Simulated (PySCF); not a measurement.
Can point charges reproduce the dipole moment of `CC(C)(C)[N+](=O)[O-]`?

Coordinates (GFN2-xTB, Å) and charges (e) from the PBE0/pcSseg-1 density (PySCF):

| atom | x | y | z | Mulliken | IAO | Hirshfeld | ESP-fitted |
| --- | --- | --- | --- | --- | --- | --- | --- |
| C1 | -0.826 | -0.639 | -1.081 | -0.1412 | -0.4236 | -0.1205 | -0.5467 |
| C2 | -0.030 | 0.024 | 0.041 | -0.4520 | +0.0998 | +0.0657 | +0.4900 |
| C3 | 1.117 | 0.862 | -0.522 | -0.1413 | -0.4237 | -0.1206 | -0.5321 |
| C4 | 0.458 | -0.989 | 1.064 | -0.1270 | -0.4248 | -0.1276 | -0.5691 |
| N5 | -0.968 | 0.987 | 0.708 | +0.3524 | +0.5655 | +0.2503 | +0.7000 |
| O6 | -1.207 | 0.837 | 1.880 | -0.3120 | -0.3789 | -0.1754 | -0.4328 |
| O7 | -1.430 | 1.861 | 0.014 | -0.3154 | -0.3948 | -0.1811 | -0.4446 |
| H8 | -0.177 | -1.288 | -1.661 | +0.1199 | +0.1503 | +0.0513 | +0.1551 |
| H9 | -1.640 | -1.236 | -0.674 | +0.1224 | +0.1486 | +0.0455 | +0.1425 |
| H10 | -1.244 | 0.118 | -1.741 | +0.1384 | +0.1618 | +0.0420 | +0.1487 |
| H11 | 0.728 | 1.634 | -1.182 | +0.1386 | +0.1621 | +0.0420 | +0.1453 |
| H12 | 1.677 | 1.337 | 0.280 | +0.1222 | +0.1485 | +0.0455 | +0.1383 |
| H13 | 1.793 | 0.227 | -1.088 | +0.1198 | +0.1503 | +0.0513 | +0.1515 |
| H14 | 1.134 | -1.692 | 0.586 | +0.1190 | +0.1468 | +0.0484 | +0.1554 |
| H15 | -0.377 | -1.541 | 1.489 | +0.1283 | +0.1564 | +0.0417 | +0.1498 |
| H16 | 0.984 | -0.493 | 1.876 | +0.1276 | +0.1558 | +0.0417 | +0.1487 |

Question: Compute μ = Σ q r for each scheme (1 e·Å = 4.803 D) and compare with the dipole of the full density.

Answer: The full density gives (2.35, -2.40, -1.70) D, 3.77 D in size; dipole vectors point from the negative to the positive end.

```csv
scheme,μx,μy,μz,size (D),share of the full size (%),angle to the full dipole (°)
Mulliken,3.55,-3.61,-2.65,5.71,152,1
IAO,2.78,-2.85,-2.02,4.46,119,0
Hirshfeld,1.33,-1.34,-1.00,2.13,57,1
ESP-fitted,2.36,-2.41,-1.72,3.79,101,0
```

Question: Which set comes closest?

Answer: Length of the difference vector: ESP-fitted 0.03 D, IAO 0.70 D, Hirshfeld 1.63 D, Mulliken 1.95 D. Closest: ESP-fitted. 

Question: What is left for the Hirshfeld atoms' own dipoles?

Answer: The shares of the density sum to the whole, so what Σ q r misses lies in dipoles about the nuclei. The atomic dipoles sum to (2.35, -2.40, -1.70) − (1.33, -1.34, -1.00) = (1.02, -1.06, -0.70) D, 1.63 D in size.

Question: With the origin at the mean of the coordinates, (0.000, 0.001, -0.001) Å, which are the largest single terms, by size, of the Hirshfeld dipole along the direction of the full one?

Answer: N5 -1.87, O7 +1.81, O6 +1.80, H13 +0.36, H8 +0.36 D; all 16 atoms together +2.13 D. The single terms depend on the origin, their sum doesn't.

Question: Give the size of the full dipole in other units.

Answer: 3.77 D = 1.482 au = 0.784 e·Å = 12.56 × 10⁻³⁰ C·m.

Geometry: GFN2-xTB; no solvent, vibrations or thermal averaging.

The values belong to the conformer `[CH3:1][C:2]([CH3:3])([CH3:4])[N+:5](=[O:6])[O-:7]`: C1–C2–N5–O6 120°.

The PBE0/pcSseg-1 NMR shielding run behind this (16 atoms in its input) needed 26 s of wall time on one thread (processor not recorded).
